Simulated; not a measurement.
Relaxation of CH₅Cl₂In (9 atoms, charge 0, multiplicity 1), to a largest force component of 0.03 eV/Å in at most 50 steps.

The calculation used RKS B3LYP-D4/def2-SVP.

```xyz
9
Properties=species:S:1:pos:R:3
In 0.021 0.208 0.191
C 0.005 0.116 2.362
H -0.959 -0.301 2.682
H 0.843 -0.512 2.692
H 0.123 1.131 2.768
Cl 1.974 0.142 -1.139
Cl -1.933 0.408 -1.125
H -0.310 -2.597 1.113
H -0.237 -2.061 1.586
```

Q: Where does it end, and by what steps?

A: The forces met the threshold. The force dipped under the threshold on the way, but the program's further checks kept it going. After 22 steps the energy has fallen by 0.187 eV; H9 moved furthest, 0.91 Å.

```json
{"step": "0", "energy less start (eV)": "0.0000", "largest force component (eV/Å)": "1.345", "accepted": "yes"}
{"step": "1", "energy less start (eV)": "-0.1116", "largest force component (eV/Å)": "0.125", "accepted": "yes"}
{"step": "2", "energy less start (eV)": "-0.1301", "largest force component (eV/Å)": "0.745", "accepted": "yes"}
{"step": "3", "energy less start (eV)": "-0.1529", "largest force component (eV/Å)": "0.156", "accepted": "yes"}
{"step": "4", "energy less start (eV)": "-0.1560", "largest force component (eV/Å)": "0.448", "accepted": "yes"}
{"step": "5", "energy less start (eV)": "-0.1672", "largest force component (eV/Å)": "0.282", "accepted": "yes"}
{"step": "6", "energy less start (eV)": "-0.1701", "largest force component (eV/Å)": "0.182", "accepted": "yes"}
{"step": "7", "energy less start (eV)": "-0.1722", "largest force component (eV/Å)": "0.091", "accepted": "yes"}
{"step": "8", "energy less start (eV)": "-0.1725", "largest force component (eV/Å)": "0.048", "accepted": "yes"}
{"step": "9", "energy less start (eV)": "-0.1728", "largest force component (eV/Å)": "0.018", "accepted": "yes"}
{"step": "10", "energy less start (eV)": "-0.1734", "largest force component (eV/Å)": "0.115", "accepted": "yes"}
{"step": "11", "energy less start (eV)": "-0.1677", "largest force component (eV/Å)": "0.686", "accepted": "no"}
{"step": "12", "energy less start (eV)": "-0.1749", "largest force component (eV/Å)": "0.094", "accepted": "yes"}
{"step": "13", "energy less start (eV)": "-0.1761", "largest force component (eV/Å)": "0.389", "accepted": "yes"}
{"step": "14", "energy less start (eV)": "-0.1761", "largest force component (eV/Å)": "0.544", "accepted": "no"}
{"step": "15", "energy less start (eV)": "-0.1808", "largest force component (eV/Å)": "0.071", "accepted": "yes"}
{"step": "16", "energy less start (eV)": "-0.1845", "largest force component (eV/Å)": "0.050", "accepted": "yes"}
{"step": "17", "energy less start (eV)": "-0.1847", "largest force component (eV/Å)": "0.045", "accepted": "yes"}
{"step": "18", "energy less start (eV)": "-0.1076", "largest force component (eV/Å)": "1.454", "accepted": "no"}
{"step": "19", "energy less start (eV)": "-0.1861", "largest force component (eV/Å)": "0.079", "accepted": "yes"}
{"step": "20", "energy less start (eV)": "-0.1870", "largest force component (eV/Å)": "0.005", "accepted": "yes"}
{"step": "21", "energy less start (eV)": "-0.1870", "largest force component (eV/Å)": "0.086", "accepted": "no"}
{"step": "22", "energy less start (eV)": "-0.1872", "largest force component (eV/Å)": "0.020", "accepted": "yes"}
```

```xyz
9
Properties=species:S:1:pos:R:3
In 0.065 0.090 0.394
C 0.048 0.419 2.525
H -0.896 0.039 2.936
H 0.905 -0.103 2.970
H 0.132 1.499 2.710
Cl 2.033 -0.059 -0.911
Cl -1.880 -0.055 -0.951
H -0.735 -2.581 0.496
H -0.144 -2.716 0.960
```

Whether the end is a true minimum wasn't checked by a vibrational analysis.

Time of the run: 26 s on 2 threads of AMD EPYC 9R45 96-Core Processor (Zen 5) (shared host), peak memory 0.26 GiB.
